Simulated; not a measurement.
## Pulling the pair apart

The pair of H₂ (SMILES [H][H], atoms 1–2) and CHCl₃ (SMILES ClC(Cl)Cl, atoms 3–7), both closed shells, in one local arrangement (a lower one may exist), relaxed at PBE0-D4/def2-TZVP:

H1  (0.085, -0.325, -2.357)
H2  (0.104, -0.461, -3.091)
Cl3  (-0.998, 1.432, 0.422)
C4  (-0.041, 0.173, 1.193)
Cl5  (-0.717, -1.420, 0.878)
Cl6  (1.642, 0.259, 0.691)
H7  (-0.076, 0.341, 2.264)
(Å)

CHCl₃ is shifted rigidly along the line between the mean atom positions of the two fragments (negative: closer). Counterpoise interaction energies in kJ/mol. Basis: def2-TZVPPD; cores frozen in the correlated methods.

| shift (Å) | PBE-D4 | HF | wB97M-V |
| --- | --- | --- | --- |
| -0.35 | -2.0 | 4.5 | -1.2 |
| -0.17 | -2.5 | 2.7 | -1.6 |
| 0.00 | -2.6 | 1.6 | -1.7 |
| 0.17 | -2.5 | 0.9 | -1.6 |
| 0.42 | -2.2 | 0.4 | -1.4 |
| 0.87 | -1.5 | 0.0 | -1.0 |
| 1.73 | -0.6 | -0.1 | -0.4 |
| 3.46 | -0.2 | 0.0 | -0.1 |

Task: What does CCSD(T) give at these shifts? (An estimate is asked for; the value comes from the calculation.)

Result: Computed: -0.4, -1.1, -1.4, -1.4, -1.3, -0.9, -0.4, -0.1 kJ/mol. For zero shift, CCSD(T) at an estimated basis limit (MP2 extrapolated from triple and quadruple zeta, plus CCSD(T) − MP2 in triple zeta) gives -1.7 kJ/mol. These are counterpoise interaction energies, counted from the two frozen fragments.

T1 diagnostic: at most 0.010.

For scale, one of the runs: CCSD(T)/def2-TZVPPD, 241 basis functions, launched by `dft run in.yaml --threads 4 --pin off --events-out ev --progress --plain --max-ram 9574MiB`. Hardware: 4 CPU threads of an Arm Neoverse V1, shared host. Wall time 120 s; peak host memory 4.3 GiB.
